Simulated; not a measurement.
Calculated with an electronic-structure code (gas phase, PBE0-D4/def2-TZVP geometries, no zero-point term in ΔE). CBS: MP2 limit from def2 TZ/QZ plus the TZ coupled-cluster correction, frozen cores. This one scheme is used for every species. DFT in def2-TZVPP. B3LYP here is the variant with VWN-RPA as its local correlation; programs differ in this. HSE06 is defined as in plane-wave codes. For Br, Ga outer-core shells are correlated without core-valence functions, which leaves a few kJ/mol of doubt a bond. Scalar relativity is left out up to krypton. Each species was taken in one conformer, which may not be the lowest.

Consider the hydrogenolysis of a Ga–Br bond: `O[CH2][GaH][Br]` + H₂ → `O[CH2][GaH2]` + HBr.

| level | ΔE (kcal/mol) | difference from CCSD(T)/CBS |
| --- | --- | --- |
| LDA (SPW92) | 31.1 | -1.8 |
| PBE-D4 | 32.5 | -0.4 |
| revPBE-D4 | 32.5 | -0.4 |
| r2SCAN-D4 | 33.8 | 0.9 |
| B97M-V | 30.1 | -2.8 |
| PBE0-D4 | 32.6 | -0.3 |
| B3LYP-D4 | 32.5 | -0.4 |
| r2SCANh-D4 | 33.7 | 0.8 |
| r2SCAN0-D4 | 33.6 | 0.7 |
| HSE06-D4 | 32.7 | -0.2 |
| BHLYP-D4 | 33.1 | 0.2 |
| CAM-B3LYP-D4 | 31.0 | -1.9 |
| ωB97X-V | 31.6 | -1.3 |
| ωB97M-V | 31.9 | -1.0 |
| B2PLYP | 32.1 | -0.8 |
| PBE-QIDH | 33.0 | 0.1 |
| PBE | 31.6 | -1.3 |
| revPBE | 31.4 | -1.5 |
| r2SCAN | 33.5 | 0.6 |
| PBE0 | 31.8 | -1.1 |
| B3LYP | 31.0 | -1.9 |
| r2SCANh | 33.4 | 0.5 |
| r2SCAN0 | 33.3 | 0.4 |
| HSE06 | 31.9 | -1.0 |
| BHLYP | 31.3 | -1.6 |
| CAM-B3LYP | 30.1 | -2.8 |
| HF/def2-SVP | 29.0 | -3.9 |
| MP2/def2-SVP | 32.0 | -0.9 |
| CCSD/def2-SVP | 29.1 | -3.8 |
| CCSD(T)/def2-SVP | 29.6 | -3.3 |
| HF/def2-TZVPP | 31.2 | -1.7 |
| MP2/def2-TZVPP | 34.0 | 1.1 |
| SCS-MP2/def2-TZVPP | 32.4 | -0.5 |
| CCSD/def2-TZVPP | 31.0 | -1.9 |
| CCSD(T)/def2-TZVPP | 31.7 | -1.2 |
| HF/def2-QZVPP | 30.9 | -2.0 |
| SCS-MP2/def2-QZVPP | 32.9 | 0.0 |
| HF/CBS(def2) | 30.9 | -2.0 |
| MP2/CBS(def2) | 35.2 | 2.3 |
| CCSD/CBS(def2) | 32.2 | -0.7 |
| CCSD(T)/CBS | 32.9 | 0 |

Largest T1 diagnostic among the species: 0.012.

The D4 term adds +1.5 kcal/mol with B3LYP and +0.8 kcal/mol with PBE0; it sums over pairs of atoms, weighted by their polarisabilities, and B3LYP, whose exchange is more repulsive, gets the larger term. At CCSD(T), def2-SVP lies −3.3 kcal/mol from the extrapolated value and def2-TZVPP −1.2 kcal/mol.

CCSD(T)/CBS has its own doubt, a few kJ/mol and more with outer-core shells, so smaller differences from it don't rank the levels.

Wall-clock times of runs on species here (2 to 8 atoms): revPBE-D4/def2-TZVPP single point (4 runs), 0.1 to 1.9 s each; PBE0-D4/def2-TZVPP single point (4 runs), 0.05 to 3.2 s each; r2SCANh-D4/def2-TZVPP single point (4 runs), 0.2 to 5.5 s each; wB97X-V/def2-TZVPP single point (4 runs), 0.15 to 7.5 s each; PBE0-D4/def2-TZVP relaxation (4 runs), 0.15 to 85 s each; PBE0-D4/def2-TZVP vibrational analysis (4 runs), 0.15 s to 2.1 min each. They ran on 2 to 4 threads of various AMD EPYC, Arm Neoverse and Intel Xeon processors (where recorded). Some hosts were shared, and the program was a development build.
